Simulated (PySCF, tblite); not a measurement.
C5H8AsO2 (charge -1).
Numbering: `[O:1]=[C:2]([O-:3])[C@@H:4]1[CH2:5][CH2:6][CH2:7][AsH:8]1` (hydrogens: H9 on C4; H10, H11 on C5; H12, H13 on C6; H14, H15 on C7; H16 on As8)

Jobs on this species (16 atoms, 88 electrons) with PySCF (density fitting) and tblite. Hardware of each: an Arm Neoverse V2 with one thread, no GPU, shared host. Other jobs ran on the host; a repeat could differ by tens of per cent or more.

```csv
level and settings,work,basis functions,SCF cycles,wall time
"CAM-B3LYP/def2-SVPD, IEF-PCM acetonitrile","6 singlets by full TDDFT, polarisability",248,?,?
"delta-SCF UKS SCAN, pcX-2 on the ionised atom, pcseg-1 elsewhere, spin-free X2C","ΔSCF core ionisation, 7 holes",196,?,?
CAM-B3LYP/def2-SVPD,"10 singlets by full TDDFT, 4 Tamm–Dancoff triplets, polarisability, dynamic polarisability, ΔSCF ions, density and orbital grids written",248,12,9.5 min
CAM-B3LYP/pcSseg-1,"shieldings, ring-centre shieldings",200,12,49 s
B3LYP/pcJ-1,"spin–spin couplings from 13 perturbed nuclei, spin–dipole term left out",310,14,2.2 min
PBE0/pcSseg-1,"shieldings, ring-centre shieldings, charges and field gradients, density and orbital grids written",200,14,47 s
GFN2-xTB,L-BFGS relaxation,–,–,–
"PBE0/pcSseg-1, IEF-PCM chloroform","shieldings, ring-centre shieldings",200,13,38 s
"PBE0-D3(BJ)/def2-SVP, grid level 1",geometry optimisation from a GFN2-xTB start shaken at random,170,298,13 min
```

Question: Fill in the missing figures.

Answer: 
- CAM-B3LYP/def2-SVPD, IEF-PCM acetonitrile; 6 singlets by full TDDFT, polarisability: 83 s, 12 SCF cycles
- delta-SCF UKS SCAN, pcX-2 on the ionised atom, pcseg-1 elsewhere, spin-free X2C; ΔSCF core ionisation, 7 holes: 1.9 min, 131 SCF cycles
